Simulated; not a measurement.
Results of a calculation; reference values are marked as such.
Question: These are the eigenvalues of the occupied orbitals of an atom or ion with whole-number occupations (hartree). Level of theory: scalar-relativistic Kohn-Sham, r2SCAN, spin-polarised, spherical densities, finite nucleus; meta-GGA in the generalised Kohn-Sham scheme; Fermi nuclear charge, rms radius of each element as measured or else 0.836 A^(1/3) + 0.57 fm (a radial shooting solver on a logarithmic mesh with Libxc functionals).

| orbital | eigenvalue |
|---|---|
| 1s down | -5454.034 |
| 1s up | -5454.032 |
| 2s up | -1119.843 |
| 2s down | -1119.836 |
| 2p up | -910.6911 |
| 2p down | -910.6791 |
| 3s up | -345.6407 |
| 3s down | -345.1287 |
| 3p up | -288.4589 |
| 3p down | -287.8931 |
| 3d up | -246.0790 |
| 3d down | -245.6417 |
| 4s up | -141.8112 |
| 4s down | -141.1107 |
| 4p up | -122.2469 |
| 4p down | -121.6241 |
| 4d up | -105.6313 |
| 4d down | -104.9941 |
| 4f up | -90.07826 |
| 4f down | -89.28751 |

Which element is it, and in what charge state? The configuration may be excited. Open shells, if any, are filled with parallel spins first.

Answer: Z = 101, mendelevium, charge +47: Md47+ in [Kr] 4d10 4f8. The list shows which subshells hold electrons but not how many an open one holds; the 1s level, -5454 hartree, gives Z - s = 104.4 by -(Z - s)^2/2, which with screening and relativity narrows Z to a few neighbours, and the depths of the outer levels then fix element, charge and occupations together.

Time and hardware: the calculation behind this took 0.19 s of wall time on one thread (processor not recorded).
